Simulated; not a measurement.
A run on C2H2OSe, SMILES `OC1=C[Se]1` with other settings.

```yaml
crystal:
  periodic: [false, false, false]
  atoms:
    - {symbol: O, position_ang: [0.070245, 1.314677, -0.740256]}
    - {symbol: C, position_ang: [-0.001456, 0.163263, -0.110026]}
    - {symbol: C, position_ang: [0.607478, -0.698788, 0.606007]}
    - {symbol: Se, position_ang: [-1.300474, -1.244151, 0.213891]}
    - {symbol: H, position_ang: [-0.776167, 1.503111, -1.159418]}
    - {symbol: H, position_ang: [1.442474, -1.102112, 1.143703]}
basis:
  gaussian: {orbitals: x2c-TZVPPall}
hamiltonian: {xc: {name: revPBE}, dispersion: d4}
output: {forces: true}
```

```sh
$ dft run in.yaml --threads 2 --pin off --events-out ev --progress --plain --max-ram 4352MiB
```

Shortened log:

```
Functional definition: revPBE
1008 factors; their error is unknown
mean field evaluation 1: about -70257.0027 eV, gradient 7.7e1 eV
mean field evaluation 2: about -70176.3193 eV, gradient 1.6e2 eV
mean field evaluation 4: about -70269.2742 eV, gradient 2.2e1 eV
mean field evaluation 8: about -70270.1397 eV, gradient 2.6e-1 eV
mean field evaluation 16: about -70270.1129 eV, gradient 7.5e-4 eV
mean field -70270.11288638 eV, -2582.3790177810 hartree, gradient 3.3e-5 eV, S^2 0.000000; 0 other end points of the search recorded, 0 dependent functions left out
reference -70270.11292463 eV, -2582.3790191870 hartree; 28, 28 occupied and 141, 141 virtual orbitals, 1008 factors
Total energy: -70270.50663918 eV, -2582.3934879299 hartree
Relativity: scalar
Atom 0 at     0.070245     1.314677    -0.740256 Å, force     0.476129     0.698040    -0.222733 eV/Å
Atom 1 at    -0.001456     0.163263    -0.110026 Å, force    -0.316473     0.197232    -0.228968 eV/Å
Atom 2 at     0.607478    -0.698788     0.606007 Å, force     0.691278    -0.496034     0.537564 eV/Å
Atom 3 at    -1.300474    -1.244151     0.213891 Å, force    -0.638427    -0.400899    -0.006649 eV/Å
Atom 4 at    -0.776167     1.503111    -1.159418 Å, force    -0.392324     0.078215    -0.189137 eV/Å
Atom 5 at     1.442474    -1.102112     1.143703 Å, force     0.179818    -0.076553     0.109922 eV/Å
Dipole moment:     0.046872     0.272529    -0.138084 e Å
```

It took 2.1 s on 2 threads of an Arm Neoverse V2 on a shared host, with 0.18 GiB of host memory at the peak.
